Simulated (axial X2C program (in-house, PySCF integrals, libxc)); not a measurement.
**Curves of EsN from open-shell CI on f10 s0**

Computed with an axial X2C code built on PySCF integrals: two-component X2C with atomic mean-field Coulomb and Gaunt terms, basis Es dyall-v3z, N dyall-av3z (cores contracted in-house). Orbitals come from Hartree–Fock averaged over the configuration Es f10 s0; CI then distributes these electrons over the f, s shells of Es.

Scan along the bond; masses Es 252.083 u, N 14.003 u. Energies in cm⁻¹ from the lowest point; levels are followed by energy order within each Ω. Lowest level at 2.183 Å: 100% f10.

| R (Å) | (1)Ω=8 | (1)Ω=7 | (1)Ω=4 | (1)Ω=3 | (1)Ω=5 | (1)Ω=6 | (1)Ω=2 |
| --- | --- | --- | --- | --- | --- | --- | --- |
| 2.030 | 1429 | 2206 | 2300 | 2333 | 2370 | 2382 | 2449 |
| 2.107 | 358 | 1073 | 1116 | 1153 | 1176 | 1224 | 1264 |
| 2.183 | 0 | 634 | 671 | 711 | 716 | 765 | 811 |
| 2.270 | 263 | 803 | 854 | 894 | 882 | 919 | 980 |
| 2.358 | 1073 | 1529 | 1598 | 1636 | 1611 | 1632 | 1709 |
| 2.456 | 2425 | 2801 | 2888 | 2924 | 2888 | 2894 | 2984 |
| 2.576 | 4488 | 4785 | 4887 | 4920 | 4877 | 4869 | 4968 |

Task: Fit the curves (1)Ω=8, (1)Ω=7, (1)Ω=4, (1)Ω=3, (1)Ω=5, (1)Ω=6, (1)Ω=2 near their minima.

Result: From the open-shell CI curves, Te from the lowest:

```tsv
level	Te (cm⁻¹)	Re (Å)	ωe (cm⁻¹)
(1)Ω=8	0	2.191	486.7
(1)Ω=7	618	2.203	478.3
(1)Ω=4	658	2.202	484.5
(1)Ω=3	698	2.202	483.9
(1)Ω=5	699	2.204	483.2
(1)Ω=6	745	2.205	478.7
(1)Ω=2	795	2.203	482.2
```

Without dynamic correlation distances can be off by several hundredths of an Å (long for ionic bonds, short for multiple bonds) and the wavenumbers are rough.

The 7 lowest curves are shown; the next is (1)Ω=1, from 906 cm⁻¹.

There is no dynamic correlation: spin–orbit spacings and, for f shells, spacings inside one term are the most reliable numbers, splittings between terms come out too wide, and energies between configurations are not reliable, so the lowest level need not be the ground state of the molecule. At most 4 roots were kept for each Ω > 0 (twice that for Ω = 0) within 2.2 eV of the lowest, so higher up levels can be missing between those listed; levels with Ω > 0 are doubly degenerate and listed once, Ω = 0 levels singly. States that fill the shells left empty in the average are placed too high.

Cost: 9 timed runs behind this (inputs of 2 atoms) took 5.9 s to 2.4 min of wall time each (median 9.2 s), on one thread of Arm Neoverse N1. The hosts were shared, so the times are rough.
